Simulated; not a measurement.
Two isomers of C2H6F2Ge: A = `C[C](F)(F)[GeH3]`, B = `[CH3][GeH2][CH](F)F`.

Isolated molecules relaxed with PBE0-D4/def2-TZVP; ΔE leaves out vibrations. CBS: MP2 limit from def2 TZ/QZ plus the TZ coupled-cluster correction, frozen cores. Functionals use def2-TZVPP. B3LYP here is the variant with VWN-RPA as its local correlation; programs differ in this. For Ge outer-core shells are correlated without core-valence functions, which leaves a few kJ/mol of doubt a bond. Scalar relativity is left out up to krypton. One conformer a species, not always the lowest.

Question: Which is lower in electronic energy at CCSD(T)/CBS, and by how much? (Best estimate.)

Answer: The calculation gave: B, by 0.9 kcal/mol.

Question: Give E(B) − E(A) in kcal/mol with B3LYP-D4, ωB97M-V, PBE0-D4, CCSD(T)/def2-TZVPP, HF/def2-TZVPP, B2PLYP, MP2/def2-TZVPP. (Best estimate.)

Answer: The calculation gave: B3LYP-D4 -1.0, ωB97M-V -0.6, PBE0-D4 -0.9, CCSD(T)/def2-TZVPP -1.5, HF/def2-TZVPP -1.0, B2PLYP -1.5, MP2/def2-TZVPP -2.1. None reverses the order clearly.

Largest T1 diagnostic: 0.012.

Wall-clock times of runs on species here (11 atoms): PBE0-D4/def2-TZVPP single point (2 runs), 3 to 3.6 s each; CCSD(T)/def2-TZVPP single point (2 runs), 5.2 to 5.4 min each. They ran on 4 threads of Arm Neoverse V2. The hosts were shared, so the times are rough. The program was a development build.
